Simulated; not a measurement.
Basis sets compared for CH₃₀Ge₁₉, a nanocrystal cut from the lattice of germanium (1 of the caps CH3). Total charge 0; singlet. Geometry r2SCAN-D4/def2-SVP. The program on 11 threads of AMD EPYC 7R13 on a shared host and a whole NVIDIA H100 80GB HBM3; times are rough, and most runs start from earlier orbitals.

Cartesian coordinates in Å:
```
Ge 2.7668 -3.0447 0.3046
Ge 0.8974 -1.9200 3.5401
Ge 2.8534 -0.6212 -2.9145
Ge 0.8885 0.4500 0.3596
Ge 1.0473 2.8359 -2.8069
Ge -1.1726 -0.5226 -2.9021
Ge -0.8820 3.9947 0.5364
Ge -1.2572 -2.9000 0.2824
Ge -3.0863 0.6276 0.3866
Ge -0.9676 1.6510 3.6546
Ge 3.1250 -2.8904 -2.0928
Ge 0.7875 -1.8699 1.1060
Ge -0.7834 -0.5590 4.6452
Ge -1.3532 -2.8290 -2.1479
Ge 0.8673 0.5170 -2.0784
Ge -1.0466 1.6608 1.2187
Ge -0.6233 4.3210 -1.8563
Ge -3.1419 0.6218 -2.0461
Ge -3.2251 -1.7040 1.0685
C 2.5454 1.2892 1.0299
H 2.7069 -4.5262 0.7318
H 3.9876 -2.4162 1.0122
H 2.2889 -1.3865 3.9460
H 0.8050 -3.3765 4.0407
H 4.0780 0.2031 -2.4601
H 2.8506 -0.6188 -4.4575
H 2.5655 1.2633 2.1305
H 3.4256 0.7499 0.6466
H 2.6004 2.3379 0.6988
H 2.4402 3.3430 -2.3730
H 0.9972 2.9073 -4.3475
H -1.1770 -0.4793 -4.4479
H 0.3587 4.5893 1.2382
H -2.1106 4.7786 1.0431
H -1.3154 -4.3690 0.7621
H -4.3081 1.4025 0.9327
H 0.2745 2.4681 4.0735
H -2.2036 2.3791 4.2231
H 4.5580 -3.3697 -2.4141
H 2.1488 -3.8280 -2.8263
H -0.4027 -0.4073 6.1347
H -2.1472 -1.2708 4.5871
H -0.2601 -3.7136 -2.7785
H -2.7233 -3.3826 -2.5989
H -1.9751 4.1011 -2.5593
H -0.1970 5.7826 -2.1177
H -3.2483 2.0525 -2.6089
H -4.3960 -0.1566 -2.5025
H -3.3885 -1.8330 2.5955
H -4.4724 -2.3326 0.4081
```

The 6-31G sets use Cartesian d functions. B3LYP takes the VWN-RPA correlation. Single mean-field runs in 6-31G, def2-SVP, def2-TZVP are fitted with def2-universal-jkfit.

Binding counts from free atoms (Ge triplet, C triplet, H doublet) in the same basis, without a counterpoise term.

| level | functions | energy (Eh) | HOMO (eV) | LUMO (eV) | binding per atom (eV) | wall time |
| --- | --- | --- | --- | --- | --- | --- |
| PBE-D4/def2-SVP | 772 | -39508.6622 | -5.88 | -1.74 | 2.98 | 6 s |
| B3LYP-D4/6-31G | 620 | -39513.9272 | -6.53 | -1.08 | 2.91 | 11 s |
| PBE0-D4/def2-SVP | 772 | -39509.7525 | -6.81 | -1.05 | 2.98 | 8.5 s |

Q: Estimate the rows for PBE-D4/def2-TZVP (with forces), B3LYP-D4/def2-TZVP, PBE0-D4/def2-TZVP (with forces).

A: 
```json
{"level": "PBE-D4/def2-TZVP (with forces)", "functions": "1123", "energy (Eh)": "-39513.6877", "HOMO (eV)": "-5.92", "LUMO (eV)": "-1.83", "binding per atom (eV)": "2.98", "wall time": "9.5 s"}
{"level": "B3LYP-D4/def2-TZVP", "functions": "1123", "energy (Eh)": "-39520.6885", "HOMO (eV)": "-6.64", "LUMO (eV)": "-1.29", "binding per atom (eV)": "2.95", "wall time": "12 s"}
{"level": "PBE0-D4/def2-TZVP (with forces)", "functions": "1123", "energy (Eh)": "-39514.7568", "HOMO (eV)": "-6.80", "LUMO (eV)": "-1.12", "binding per atom (eV)": "2.98", "wall time": "20 s"}
```
